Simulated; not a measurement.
Results of a calculation; reference values are marked as such.
The astatine ion At59+, 26 electrons, occupied as [Ar] 3d8.

Level of theory: Dirac Kohn-Sham, LB94 model potential, spin-unpolarised, spherical densities, finite nucleus; open shells fill j = l - 1/2 first; Fermi nuclear charge, rms radius 5.5391 fm (a radial shooting solver on a logarithmic mesh with Libxc functionals).

Energy parts (eV):
kinetic: 648377.68
electron-nucleus: -1260636.94
Hartree: 80695.92
(The LB94 potential has no energy functional, so no total or exchange-correlation energy is given.)

Orbitals (lengths in bohr, moments of r in powers of bohr; r(90%) holds 90 % of the orbital's charge):
orbital  occ.  eigenvalue (eV)      <r>  r(90%)       <r^4>
1s1/2       2        -99808.04  0.01527  0.0281   2.938e-07
2s1/2       2        -21149.55  0.06327  0.0995  0.00004068
2p1/2       2        -20528.88  0.05165  0.0866  0.00002364
2p3/2       4        -17890.38  0.06086  0.0987  0.00003967
3s1/2       2        -7728.425   0.1608   0.236    0.001312
3p1/2       2        -7457.304   0.1510   0.227    0.001108
3p3/2       4        -6823.451   0.1663   0.248    0.001573
3d3/2       4        -6399.840   0.1431   0.221   0.0009689
3d5/2       4        -6262.143   0.1477   0.226    0.001074

The highest occupied level is 3d5/2 at -6262.1 eV. Summed over all electrons, <r^2> = 0.4721 bohr^2, which gives a Langevin (diamagnetic) susceptibility term of -0.374 x 10^-6 cm^3/mol. The density falls to 0.001 e/bohr^3 at r = 0.55 bohr.

Run time: the run behind this needed 0.12 s of wall time on one thread (processor not recorded).
